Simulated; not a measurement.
Task: Ac5+, configuration [Hg] 6p4. Method: Dirac Kohn-Sham, BLYP, spin-unpolarised, spherical densities, point nucleus; open shells fill j = l - 1/2 first; computed with a radial shooting solver on a logarithmic mesh with Libxc functionals. Some entries of the table are withheld. Estimate them.

orbital,occ.,eigenvalue (Ry),<1/r> (bohr^-1),<r^2> (bohr^2)
1s1/2,2,-7860.636,116.1,0.0002867
2s1/2,2,-1452.471,29.12,0.004250
2p1/2,2,-1398.914,29.01,0.002950
2p3/2,4,-1159.874,21.93,0.004120
3s1/2,2,-364.7772,10.62,0.02749
3p1/2,2,-340.5266,10.52,0.02479
3p3/2,4,-285.9420,8.649,0.03097
3d3/2,4,(1),8.552,0.02334
3d5/2,6,(2),8.163,0.02500
4s1/2,2,-93.27658,4.542,0.1287
4p1/2,2,-82.48030,4.428,0.1290
4p3/2,4,-68.49408,3.785,0.1575
4d3/2,4,-51.19485,3.600,0.1587
4d5/2,6,-48.60360,3.464,0.1680
4f5/2,6,-25.93204,3.181,0.1665
4f7/2,8,-25.27928,3.129,0.1713
5s1/2,2,-22.76764,1.985,0.5701
5p1/2,2,(3),1.871,(4)
5p3/2,4,(5),1.636,(6)
5d3/2,4,(7),1.409,1.004
5d5/2,6,(8),1.360,1.066
6s1/2,2,-6.31174,0.8550,2.674
6p1/2,2,-5.11099,0.7688,3.249
6p3/2,2,-4.52258,0.6855,3.950

Result: 
(1) 3d3/2 eigenvalue (Ry): -247.1867
(2) 3d5/2 eigenvalue (Ry): -235.9317
(3) 5p1/2 eigenvalue (Ry): -18.70424
(4) 5p1/2 <r^2> (bohr^2): 0.6268
(5) 5p3/2 eigenvalue (Ry): -15.55410
(6) 5p3/2 <r^2> (bohr^2): 0.7672
(7) 5d3/2 eigenvalue (Ry): -9.63587
(8) 5d5/2 eigenvalue (Ry): -9.17710

Timing: the calculation behind this took 0.18 s (wall time) on one thread (processor not recorded).
